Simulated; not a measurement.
Reaction 3 R1 + R2 + 2 R3 → 5 P1 + P2, each structure at its B3LYP-D3(BJ)/def2-SVP stationary point, reached from a drawn start (curvature not checked).
R1, CH4 (SMILES C) (charge 0, multiplicity 1):
```xyz
5

C      0.00000     0.00000     0.00000
H      0.63466     0.63466     0.63466
H     -0.63466    -0.63466     0.63466
H      0.63466    -0.63466    -0.63466
H     -0.63466     0.63466    -0.63466
```
P1: H2 (SMILES [H][H]), charge 0, multiplicity 1.
R2, NH3 (SMILES N) (charge 0, multiplicity 1):
```xyz
4

N      0.00000    -0.00002     0.30627
H      0.00000     0.93747    -0.10213
H      0.81190    -0.46878    -0.10212
H     -0.81190    -0.46878    -0.10212
```
R3: SiH4 (SMILES [SiH4]), charge 0, multiplicity 1.
P2: C3H13NSi2 (SMILES C[Si](C)(C)N[SiH3]), charge 0, multiplicity 1.

P less R. No zero-point or thermal terms. One arrangement of each flexible species, with no search for the lowest.

Frozen-core correlation throughout.

Run with Gaussian orbitals. No computed number here is a measurement.

Total energies in hartree:

```json
[
 {"structure": "R1", "PBE/def2-TZVPP": "-40.464360", "B3LYP/def2-TZVPP": "-40.538830", "CCSD(T)/cc-pV(D+d)Z": "-40.387577"},
 {"structure": "P1", "PBE/def2-TZVPP": "-1.166089", "B3LYP/def2-TZVPP": "-1.179798", "CCSD(T)/cc-pV(D+d)Z": "-1.163674"},
 {"structure": "R2", "PBE/def2-TZVPP": "-56.510747", "B3LYP/def2-TZVPP": "-56.588319", "CCSD(T)/cc-pV(D+d)Z": "-56.402647"},
 {"structure": "R3", "PBE/def2-TZVPP": "-291.721820", "B3LYP/def2-TZVPP": "-291.917027", "CCSD(T)/cc-pV(D+d)Z": "-291.399762"},
 {"structure": "P2", "PBE/def2-TZVPP": "-755.500599", "B3LYP/def2-TZVPP": "-756.113368", "CCSD(T)/cc-pV(D+d)Z": "-754.518751"}
]
```

Q: Work out the reaction energy at each level in kcal/mol (1 hartree = 627.50947 kcal/mol), and say how far PBE/def2-TZVPP lies from CCSD(T)/cc-pV(D+d)Z.

A: 
- PBE/def2-TZVPP: 5 × (-1.166089) + (-755.500599) − (-56.510747) − 2 × (-291.721820) − 3 × (-40.464360) = 0.016423 hartree = 10.31 kcal/mol
- B3LYP/def2-TZVPP: 5 × (-1.179798) + (-756.113368) − (-56.588319) − 2 × (-291.917027) − 3 × (-40.538830) = 0.026505 hartree = 16.63 kcal/mol
- CCSD(T)/cc-pV(D+d)Z: 5 × (-1.163674) + (-754.518751) − (-56.402647) − 2 × (-291.399762) − 3 × (-40.387577) = 0.027781 hartree = 17.43 kcal/mol
PBE/def2-TZVPP less CCSD(T)/cc-pV(D+d)Z: -7.12 kcal/mol. CCSD(T)/cc-pV(D+d)Z is only the level counted from, and no exact or measured value. Its double-zeta basis is small and the DFT rows use a triple-zeta one, so part of the difference can come from the basis and not from the functional.
